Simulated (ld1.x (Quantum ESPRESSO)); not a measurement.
# Cr: PAW pseudisation with PBE, fully relativistic reference atom.

Cr (Z = 24), PAW, made with ld1.x (Quantum ESPRESSO) 7.5 (PBE, fully relativistic). Core [Ne] 3s2, reference 3p6 3d5 4s1 4p0. Waves: 4s (bound): rcut 2.30, rcutus 2.55 bohr; 4s channel at 0.05 Ry: rcut 2.30, rcutus 2.55 bohr; 3p (bound): rcut 1.35, rcutus 1.45 bohr; 4p (bound, empty): rcut 1.35, rcutus 1.45 bohr; 3d (bound): rcut 1.60, rcutus 2.10 bohr; 3d channel at 1.55 Ry: rcut 1.60, rcutus 2.10 bohr; 4f channel at 0.35 Ry: rcut 2.00, rcutus 2.25 bohr. Local part: all-electron potential smoothed inside 1.15 bohr (lloc = -2). Core correction: a·sin(br)/r model core, default radius (ld1.x builds one for every PAW set, though the input has nlcc=.false.). Augmentation charge: BESSEL, radius 1.15 bohr.

Open shells are filled in proportion to 2j + 1 (rel_dist='average').

All-electron outer shells of the reference configuration (PBE, scalar-relativistic, ld1.x):

```json
{"shell": "2p", "level (eV)": "-560.70", "outermost node (bohr)": "–", "outermost maximum (bohr)": "0.20"}
{"shell": "3s", "level (eV)": "-73.99", "outermost node (bohr)": "0.36", "outermost maximum (bohr)": "0.78"}
{"shell": "3p", "level (eV)": "-45.44", "outermost node (bohr)": "0.33", "outermost maximum (bohr)": "0.80"}
{"shell": "4s", "level (eV)": "-4.01", "outermost node (bohr)": "1.12", "outermost maximum (bohr)": "2.74"}
{"shell": "3d", "level (eV)": "-2.91", "outermost node (bohr)": "–", "outermost maximum (bohr)": "0.84"}
{"shell": "4p", "level (eV)": "-0.99", "outermost node (bohr)": "1.25", "outermost maximum (bohr)": "3.94"}
```

Question: Tests: 3p6 3d5 4s0 4p0; 3p6 3d4 4s0 4p0; 3p6 3d3 4s0 4p0; 3p6 3d5 4s0 4p1; 3p5 3d5 4s1 4p0; 3p6 3d5 4s0.5 4p0; 3p6 3d6 4s0 4p0. Which has the largest error in its energy relative to the reference configuration, and how large is it?

Answer: 3p6 3d3 4s0 4p0, with -142 meV (all-electron minus pseudo) on +53.70 eV.

The ghost test of this file was not conclusive.

Time and hardware: the run behind this took 2.3 s on one thread (processor not recorded).
